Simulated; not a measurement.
Values are calculated unless marked as measured or tabulated.
Th XI, configuration [Hg] (the NIST ground configuration).

Code: a radial shooting solver on a logarithmic mesh with Libxc functionals. Model: Dirac Kohn-Sham, BLYP, spin-unpolarised, spherical densities, finite nucleus; Fermi nuclear charge, rms radius 5.7848 fm.

Energy parts (hartree):
total: -26500.3837
kinetic: 32050.2037
electron-nucleus: -67623.6257
Hartree: 9529.3017
exchange-correlation: -456.2633

Orbitals (lengths in bohr, moments of r in powers of bohr):
orbital  occ.  eigenvalue (hartree)   <1/r>      <r^2>       <r^4>      <r>
1s1/2       2             -4035.318   117.8  0.0002787   2.205e-07  0.01411
2s1/2       2             -751.4848   29.66   0.004120  0.00003024  0.05847
2p1/2       2             -724.9944   29.64   0.002849  0.00001737  0.04745
2p3/2       4             -598.8101   22.22   0.004016  0.00003170  0.05741
3s1/2       2             -191.8956   10.82    0.02664    0.001077   0.1521
3p1/2       2             -179.7048   10.73    0.02396   0.0009160   0.1430
3p3/2       4             -150.8041   8.776    0.03012    0.001421   0.1610
3d3/2       4             -131.0782   8.680    0.02267   0.0009050   0.1390
3d5/2       6             -125.1454   8.276    0.02431    0.001027   0.1443
4s1/2       2             -51.78806   4.633     0.1242     0.02215   0.3316
4p1/2       2             -46.30462   4.526     0.1242     0.02267   0.3302
4p3/2       4             -38.84999   3.852     0.1523     0.03390   0.3662
4d3/2       4             -29.99904   3.670     0.1528     0.03615   0.3641
4d5/2       6             -28.61904   3.528     0.1619     0.04046   0.3750
4f5/2       6             -17.00879   3.252     0.1583     0.04524   0.3670
4f7/2       8             -16.65648   3.199     0.1629     0.04781   0.3725
5s1/2       2             -15.03257   2.044     0.5408      0.4095   0.6956
5p1/2       2             -12.93039   1.936     0.5895      0.4945   0.7248
5p3/2       4             -11.19640   1.692     0.7191      0.7340   0.8011
5d3/2       4              -8.07941   1.482     0.9044       1.207   0.8945
5d5/2       6              -7.81604   1.433     0.9553       1.344   0.9195
6s1/2       2              -5.91936  0.9552      2.201       6.588    1.409

The highest occupied level is 6s1/2 at -161.07 eV. For comparison, the ionisation energy in NIST's Atomic Spectra Database is 165 eV (theoretical). In exact Kohn-Sham theory the highest level is minus the ionisation energy, but local and semilocal functionals leave it too shallow, through self-interaction and a potential that decays too fast; potentials with the right tail come closer. The density falls to 0.001 e/bohr^3 at r = 2.57 bohr.

Time and hardware: the run behind this took 0.22 s of wall time on one thread (processor not recorded).
